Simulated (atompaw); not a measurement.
## Building the PAW (atompaw) potential for calcium (LDA (PW92), scalar-relativistic).

atompaw 4.2.0.5 input, output lines left out:

```
Ca 20
LDA-PW scalarrelativistic loggrid 1500 logderivrange -7 5 301
4 4 3 0 0 0
4 0 0
4 1 0
3 2 0
0 0 0
c
c
v
v
c
v
v
v
2
2.95 2.55 2.15 2.90
n
n
y
-0.05
n
custom polynom vanderbiltortho sinc
bessel
1.45
2.00
1.70
2.95
2.95
2.95
```

All-electron outer shells of the reference configuration (LDA (PW92), scalar-relativistic, ld1.x):

```csv
shell,level (eV),outermost node (bohr),outermost maximum (bohr)
2p,-350.12,–,0.25
3s,-62.07,0.45,0.99
3p,-43.12,0.42,1.04
3d,-16.12,–,1.21
4s,-14.40,1.40,2.83
4p,-10.49,1.55,3.33
```

(1) Does the generator finish with these settings?

Results:

(1) No. atompaw 4.2.0.5 stopped with "atompaw: The overlap operator has at least one negative eigenvalue!": the overlap operator built from these waves and projectors is not positive definite.

Cost: the atompaw run behind this lasted 1.7 s of wall time on one thread (processor not recorded).
